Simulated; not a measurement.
`[OH][W]([OH])([Cl])([Cl])([Cl])[Cl]` + `CB(F)O[SiH3]` → `[OH][W]([OH])([F])([Cl])([Cl])[Cl]` + `CB(Cl)O[SiH3]`  (redistribution)

Isolated molecules relaxed with PBE0-D4/def2-TZVP; ΔE leaves out vibrations. CBS: MP2 limit from def2 TZ/QZ plus the TZ coupled-cluster correction, frozen cores. DFT in def2-TZVPP. B3LYP here is the variant with VWN-RPA as its local correlation; programs differ in this. Elements past krypton have def2 core potentials. For W outer-core shells are correlated without core-valence functions, which leaves a few kJ/mol of doubt a bond. Each species was taken in one conformer, which may not be the lowest.

```tsv
level	ΔE (kJ/mol)	difference from CCSD(T)/CBS
PBE-D4	35.5	-8.6
r2SCAN-D4	34.4	-9.7
PBE0-D4	38.8	-5.3
B3LYP-D4	40.1	-4.0
ωB97X-V	26.8	-17.3
ωB97M-V	32.0	-12.1
B2PLYP	43.2	-0.9
r2SCAN	34.1	-10.0
PBE0	37.4	-6.7
HF/def2-TZVPP	36.1	-8.0
MP2/def2-TZVPP	52.9	8.8
SCS-MP2/def2-TZVPP	47.7	3.6
CCSD(T)/def2-TZVPP	41.4	-2.7
MP2/def2-QZVPP	54.5	10.4
HF/CBS(def2)	36.5	-7.6
MP2/CBS(def2)	55.5	11.4
CCSD(T)/CBS	44.1	0
```

Largest T1 diagnostic among the species: 0.023, so the coupled-cluster value is less sure than usual.

From PBE to PBE0 (25 % exact exchange), in def2-TZVPP and without D4, ΔE moves by +3.5 kJ/mol. In def2-TZVPP, CCSD(T) changes the Hartree–Fock value by +5.3 kJ/mol (the triples alone add +2.6 kJ/mol) and MP2 changes it by +16.8 kJ/mol.

CCSD(T)/CBS has its own doubt, a few kJ/mol and more with outer-core shells, so smaller differences from it don't rank the levels.

Wall times of runs on species here (9 to 11 atoms): PBE-D4/def2-TZVPP single point (4 runs), 2.4 to 3.6 s each on 2 to 4 threads, plus one NVIDIA H100 GPU for 2 of the runs; PBE0-D4/def2-TZVP vibrational analysis (3 runs), 80 s to 2.5 min each on 2 to 4 threads, plus one NVIDIA H100 GPU for one of the runs. They ran on AMD EPYC 7R13 or Arm Neoverse V1 (where recorded). Some hosts and some GPUs were shared, and the program was a development build.
